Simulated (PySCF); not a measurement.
Intended: H₃Si₂, charge +1, singlet, geometry from GFN2-xTB (a state made from the parent by changing its charge), SCAN/aug-cc-pVDZ (PySCF).

PySCF was given this input:
```python
from pyscf import gto, scf, dft

mol = gto.Mole()
mol.atom = '''
    Si    1.08973843   -0.57099265    0.15543880
    Si   -0.96008937    0.45684283   -0.11017245
    H     1.98893461    0.44226541   -0.48189672
    H    -1.79656936    1.60018563   -0.54775697
    H    -2.00745197   -0.44435350    0.39592494
'''
mol.basis = 'aug-cc-pvdz'
mol.charge = 1
mol.verbose = 4
mol.build()

mf = dft.RKS(mol)
mf.xc = 'scan'
mf.max_cycles = 200
mf.conv_tol = 1e-2
mf.kernel()
```

What the program printed (banner, timings and long lists left out):

```
PySCF version 2.14.0

[INPUT] verbose = 4
[INPUT] num. atoms = 5
[INPUT] num. electrons = 30
[INPUT] charge = 1
[INPUT] spin (= nelec alpha-beta = 2S) = 0
[INPUT] symmetry False subgroup None
[INPUT] Mole.unit = angstrom
[INPUT] Symbol           X                Y                Z      unit          X                Y                Z       unit  Magmom
[INPUT]  1 Si     1.089738430000  -0.570992650000   0.155438800000 AA    2.059307180114  -1.079019727640   0.293736761131 Bohr   0.0
[INPUT]  2 Si    -0.960089370000   0.456842830000  -0.110172450000 AA   -1.814305964406   0.863307830671  -0.208195756972 Bohr   0.0
[INPUT]  3 H      1.988934610000   0.442265410000  -0.481896720000 AA    3.758541692569   0.835760499268  -0.910652821126 Bohr   0.0
[INPUT]  4 H     -1.796569360000   1.600185630000  -0.547756970000 AA   -3.395024054185   3.023912589165  -1.035110656122 Bohr   0.0
[INPUT]  5 H     -2.007451970000  -0.444353500000   0.395924940000 AA   -3.793534431519  -0.839706417492   0.748189702485 Bohr   0.0

nuclear repulsion = 67.2931003205301
number of shells = 31
number of NR pGTOs = 133
number of NR cGTOs = 81
basis = aug-cc-pvdz
ecp = {}

******** <class 'pyscf.dft.rks.RKS'> ********
method = RKS
initial guess = minao
damping factor = 0
level_shift factor = 0
DIIS = <class 'pyscf.scf.diis.CDIIS'>
diis_start_cycle = 1
diis_space = 8
diis_damp = 0
SCF conv_tol = 0.01
SCF conv_tol_grad = None
SCF max_cycles = 50
direct_scf = True
direct_scf_tol = 1e-13
XC library pyscf.dft.libxc version 7.1.2
    S. Lehtola, C. Steigemann, M. J. T. Oliveira, and M. A. L. Marques,  SoftwareX 7, 1–5 (2018)
XC functionals = scan
    J. Sun, A. Ruzsinszky, and J. P. Perdew,  Phys. Rev. Lett. 115, 036402 (2015)
    J. Sun, A. Ruzsinszky, and J. P. Perdew,  Phys. Rev. Lett. 115, 036402 (2015)
radial grids:
    Treutler-Ahlrichs [JCP 102, 346 (1995); DOI:10.1063/1.469408] (M4) radial grids

becke partition: Becke, JCP 88, 2547 (1988); DOI:10.1063/1.454033
pruning grids: <function nwchem_prune>
grids dens level: 3
symmetrized grids: False
atomic radii adjust function: <function treutler_atomic_radii_adjust>
small_rho_cutoff = 0
<class 'pyscf.dft.rks.RKS'> does not have attributes  max_cycles
Set gradient conv threshold to 0.1
Initial guess from minao.
tot grids = 67784
init E= -580.595397666492
  HOMO = -0.236186796509509  LUMO = -0.200848174050655  gap/eV = 0.96161
cycle= 1 E= -580.358816802366  delta_E= 0.237  |g|= 0.252  |ddm|= 1.77
  HOMO = -0.467189904022334  LUMO = -0.459185521230758  gap/eV = 0.21781
cycle= 2 E= -580.095189913752  delta_E= 0.264  |g|= 0.605  |ddm|= 1.76
  HOMO = -0.472868722849247  LUMO = -0.433942100550353  gap/eV = 1.05925
cycle= 3 E= -580.372414613236  delta_E= -0.277  |g|= 0.17  |ddm|= 1.78
  HOMO = -0.436934400413371  LUMO = -0.416838376614955  gap/eV = 0.54684
cycle= 4 E= -580.388893423983  delta_E= -0.0165  |g|= 0.0254  |ddm|= 0.33
  HOMO = -0.432773970637728  LUMO = -0.415797824059876  gap/eV = 0.46194
cycle= 5 E= -580.38904653732  delta_E= -0.000153  |g|= 0.016  |ddm|= 0.0903
  HOMO = -0.430866281348238  LUMO = -0.417062193710247  gap/eV = 0.37563
Extra cycle  E= -580.388862816536  delta_E= 0.000184  |g|= 0.0226  |ddm|= 0.0923
converged SCF energy = -580.388862816536
```

Q: Diagnose this run.

A: mf.max_cycles is no attribute (max_cycle is), and conv_tol is loose. The run ends without an error, but with the wrong result: -580.38886 Eh against -580.38921 Eh for the correct input (0.218 kcal/mol). Mend: drop both lines.
```diff
 mf.xc = 'scan'
-mf.max_cycles = 200
-mf.conv_tol = 1e-2
 mf.kernel()
```
